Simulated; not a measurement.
Reactions of CH₄MoO₃S, SMILES `C[O][Mo](=[O])([OH])=[S]`.

Computed with an electronic-structure code on PBE0-D4/def2-TZVP structures; ΔE is electronic, products minus reactants. CCSD(T)/CBS is the MP2 limit (def2-TZVPP, def2-QZVPP) plus CCSD(T) − MP2 in def2-TZVPP, frozen cores. This one scheme is used for every species. Functionals use def2-TZVPP. Triplets are unrestricted, without spin–orbit coupling. Elements past krypton have def2 core potentials. For Bi, Ga, In, Mo, W outer-core shells are correlated without core-valence functions, which leaves a few kJ/mol of doubt a bond. Scalar relativity is left out up to krypton. One conformer a species, not always the lowest.

```json
{"reaction": "`C[O][Mo](=[O])([OH])=[S]` + H–F → `[O]=[Mo]([OH])([F])=[S]` + CH₃OH", "PBE-D4 (kJ/mol)": "-9", "ωB97M-V (kJ/mol)": "-12", "ωB97X-V (kJ/mol)": "-13", "CCSD/CBS(def2) (kJ/mol)": "-3", "CCSD(T)/CBS(def2) (kJ/mol)": "1"}
{"reaction": "`C[O][Mo](=[O])([OH])=[S]` + HCl → `[O]=[Mo]([OH])(=[S])[Cl]` + CH₃OH", "PBE-D4 (kJ/mol)": "-19", "ωB97M-V (kJ/mol)": "-20", "ωB97X-V (kJ/mol)": "-16", "CCSD/CBS(def2) (kJ/mol)": "-24", "CCSD(T)/CBS(def2) (kJ/mol)": "-24"}
{"reaction": "`C[O][Mo](=[O])([OH])=[S]` + `[OH][In]([SH])[Cl]` → `[O]=[Mo]([OH])([OH])=[S]` + `C[O][In]([SH])[Cl]`", "PBE-D4 (kJ/mol)": "25", "ωB97M-V (kJ/mol)": "24", "ωB97X-V (kJ/mol)": "24", "CCSD/CBS(def2) (kJ/mol)": "24", "CCSD(T)/CBS(def2) (kJ/mol)": "25"}
{"reaction": "`C[O][Mo](=[O])([OH])=[S]` + CH₄ → `[CH3][Mo](=[O])([OH])=[S]` + CH₃OH", "PBE-D4 (kJ/mol)": "122", "ωB97M-V (kJ/mol)": "111", "ωB97X-V (kJ/mol)": "116", "CCSD/CBS(def2) (kJ/mol)": "102", "CCSD(T)/CBS(def2) (kJ/mol)": "109"}
{"reaction": "`C[O][Mo](=[O])([OH])=[S]` + `C[N]=[W]([NH2])([NH2])=[N]C` → `[NH2][Mo](=[O])([OH])=[S]` + `C[N]=[W]([NH2])(=[N]C)[O]C`", "PBE-D4 (kJ/mol)": "0", "ωB97M-V (kJ/mol)": "-2", "ωB97X-V (kJ/mol)": "-2", "CCSD/CBS(def2) (kJ/mol)": "-1", "CCSD(T)/CBS(def2) (kJ/mol)": "0"}
{"reaction": "`C[O][Mo](=[O])([OH])=[S]` + `[CH3][Bi]([F])[F]` → `[CH3][Mo](=[O])([OH])=[S]` + `C[O][Bi]([F])[F]`", "PBE-D4 (kJ/mol)": "50", "ωB97M-V (kJ/mol)": "44", "ωB97X-V (kJ/mol)": "45", "CCSD/CBS(def2) (kJ/mol)": "37", "CCSD(T)/CBS(def2) (kJ/mol)": "41"}
{"reaction": "`C[O][Mo](=[O])([OH])=[S]` + `[CH3][GaH][NH2]` → `[CH3][Ga]([CH3])[NH2]` + `[O]=[Mo]([OH])([OH])=[S]`", "PBE-D4 (kJ/mol)": "-65", "ωB97M-V (kJ/mol)": "-69", "ωB97X-V (kJ/mol)": "-64", "CCSD/CBS(def2) (kJ/mol)": "-73", "CCSD(T)/CBS(def2) (kJ/mol)": "-72"}
{"reaction": "`C[O][Mo](=[O])([OH])=[S]` + H–F → `C[O][Mo](=[O])([F])=[S]` + H₂O", "PBE-D4 (kJ/mol)": "-29", "ωB97M-V (kJ/mol)": "-30", "ωB97X-V (kJ/mol)": "-31", "CCSD/CBS(def2) (kJ/mol)": "-26", "CCSD(T)/CBS(def2) (kJ/mol)": "-25"}
{"reaction": "`C[O][Mo](=[O])([OH])=[S]` + HCl → `C[O][Mo](=[O])(=[S])[Cl]` + H₂O", "PBE-D4 (kJ/mol)": "-37", "ωB97M-V (kJ/mol)": "-35", "ωB97X-V (kJ/mol)": "-31", "CCSD/CBS(def2) (kJ/mol)": "-44", "CCSD(T)/CBS(def2) (kJ/mol)": "-47"}
{"reaction": "`C[O][Mo](=[O])([OH])=[S]` → `[CH2]` (triplet) + `[O]=[Mo]([OH])([OH])=[S]`", "PBE-D4 (kJ/mol)": "407", "ωB97M-V (kJ/mol)": "400", "ωB97X-V (kJ/mol)": "412", "CCSD/CBS(def2) (kJ/mol)": "387", "CCSD(T)/CBS(def2) (kJ/mol)": "399"}
```

Largest T1 diagnostic: 0.025, for `[O]=[Mo]([OH])([OH])=[S]`, so its coupled-cluster energy is less sure.

Wall-clock times of runs on species here (2 to 19 atoms): PBE-D4/def2-TZVPP single point (22 runs), 0.2 to 6 s each on 2 to 4 threads, plus one NVIDIA H100 GPU for 2 of the runs; CCSD(T)/def2-QZVPP single point (7 runs), 0.75 to 87 s each on 2 threads, plus one NVIDIA H100 GPU for one of the runs; B97M-V/def2-TZVPP single point (21 runs), 0.45 to 16 s each on 2 to 4 threads, plus one NVIDIA H100 GPU for 2 of the runs; wB97M-V/def2-TZVPP single point (22 runs), 0.55 to 18 s each on 2 to 4 threads, plus one NVIDIA H100 GPU for 2 of the runs; PBE0-D4/def2-TZVP relaxation (22 runs), 0.65 s to 2.7 min each on 2 to 4 threads, plus one NVIDIA H100 GPU for 2 of the runs; PBE0-D4/def2-TZVP vibrational analysis (19 runs), 0.8 s to 3.5 min each on 2 to 4 threads. They ran on various AMD EPYC, Arm Neoverse and Intel Xeon processors (where recorded). Some hosts and some GPUs were shared with other jobs. The program was a development build.
